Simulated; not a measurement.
Reactions of `O=CC(O)[SiH3]`.

Gas-phase electronic energies from the program, PBE0-D4/def2-TZVP geometries. CCSD(T)/CBS adds triple-zeta CCSD(T) − MP2 to the extrapolated MP2 energy (def2 sets, frozen cores). This one scheme is used for every species. DFT in def2-TZVPP. B3LYP here is the variant with VWN-RPA as its local correlation; programs differ in this. For Ga, Mg, Sc outer-core shells are correlated without core-valence functions, which leaves a few kJ/mol of doubt a bond. Scalar relativity is left out up to krypton. Each species was taken in one conformer, which may not be the lowest.

```
                                                                reaction  r2SCAN-D4 (kJ/mol)  MP2/CBS(def2) (kJ/mol)  B3LYP-D4 (kJ/mol)  ωB97X-V (kJ/mol)
                               `O=CC(O)[SiH3]` + H–F → `O=CC(O)F` + SiH₄                  40                      62                 38                32
`O=CC(O)[SiH3]` + `[OH][Sc]([F])[F]` → `[F][Sc]([F])[O][SiH3]` + `O=CCO`                -113                    -121               -116              -116
 `O=CC(O)[SiH3]` + `C[Si](S)(Cl)Cl` → `C[Si]([SiH3])(Cl)Cl` + `O=CC(O)S`                  88                     100                 86                88
                           `O=CC(O)[SiH3]` + H–F → `OC(F)[SiH3]` + `C=O`                  74                      88                 65                63
       `O=CC(O)[SiH3]` + `FB1B[SiH2]1` → `[SiH3]B1B[SiH2]1` + `O=CC(O)F`                 155                     150                162               145
   `O=CC(O)[SiH3]` + `B[Si](O)(F)OC` → `B[Si](O)(F)[SiH3]` + `COC(O)C=O`                 160                     176                161               154
       `O=CC(O)[SiH3]` + `[OH][Mg][SH]` → `O=CC(O)[SiH2]O` + `[MgH][SH]`                  20                      33                 20                18
        `O=CC(O)[SiH3]` + `[OH][GaH][F]` → `[F][GaH][O][SiH3]` + `O=CCO`                -107                    -114               -113              -113
                                         `O=CC(O)[SiH3]` → `O[SiH]1CCO1`                -270                    -299               -259              -273
    `O=CC(O)[SiH3]` + `[BH2][AlH][OH]` → `[BH2][AlH][O][SiH3]` + `O=CCO`                -112                    -117               -117              -117
```

Problem. Give the CCSD(T)/CBS values in the same order. (An estimate is asked.)

Solution. The calculation gave: 50, -121, 91, 77, 146, 163, 28, -113, -282, -117 kJ/mol.

Largest T1 diagnostic: 0.017, for `[OH][Sc]([F])[F]`.

Wall times of runs on species here (2 to 12 atoms): PBE0-D4/def2-TZVPP single point (25 runs), 0.15 to 7 s each on 2 to 4 threads; r2SCAN-D4/def2-TZVPP single point (25 runs), 0.5 to 13 s each on 2 to 4 threads; PBE0-D4/def2-TZVP relaxation (25 runs), 0.76 to 75 s each on 2 to 4 threads, plus one NVIDIA H100 GPU for one of the runs; CCSD(T)/def2-TZVPP single point (25 runs), 0.25 s to 5.5 min each on 2 to 4 threads, plus one NVIDIA H100 GPU for one of the runs. They ran on various AMD EPYC, Arm Neoverse and Intel Xeon processors (where recorded). Some hosts and some GPUs were shared, and the program was a development build.
